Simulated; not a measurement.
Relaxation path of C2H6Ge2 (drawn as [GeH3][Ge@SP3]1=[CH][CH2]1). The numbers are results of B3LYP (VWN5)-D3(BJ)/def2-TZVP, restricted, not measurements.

SMILES: [CH2]1[CH]=[Ge@SP3]1[GeH3]
```xyz
10

Ge     2.1907     0.0596    -0.0431
C     -1.8456    -0.1178    -0.8484
C     -1.9748    -0.0427     0.6324
Ge    -0.0929    -0.0273    -0.2477
H      2.8687    -1.3149    -0.1980
H      2.7899     1.0476    -1.0825
H      2.5727     0.6396     1.3448
H     -2.2940    -0.1864    -1.8474
H     -2.0842     0.9364     1.1119
H     -2.1304    -0.9941     1.1779
```
Charge 0, spin multiplicity 1.

Energy above the end point at the optimiser's evaluations (trial steps that it rejected included):

(evaluation, kcal/mol): (1, 61.72); (4, 49.13); (7, 47.72); (10, 38.29); (13, 10.68); (16, 2.43); (19, 0.23); (22, 0.07); (25, 0.04); (28, 0.00); (31, 0.00); (34, 0.00)

Distances along the way (Å):

| evaluation | C3–Ge4 |
|---|---|
| 1 | 2.08 |
| 7 | 2.01 |
| 14 | 2.60 |
| 20 | 2.86 |
| 27 | 2.86 |
| 34 | 2.86 |

Outcome: it rearranges (lost C3–Ge4); minimum (C1). Another start of this set ends 3.64 kcal/mol lower at this level (bonds 1 C–C, 2 C–Ge, 3 C–H, 1 Ge–Ge, 3 Ge–H; C1).
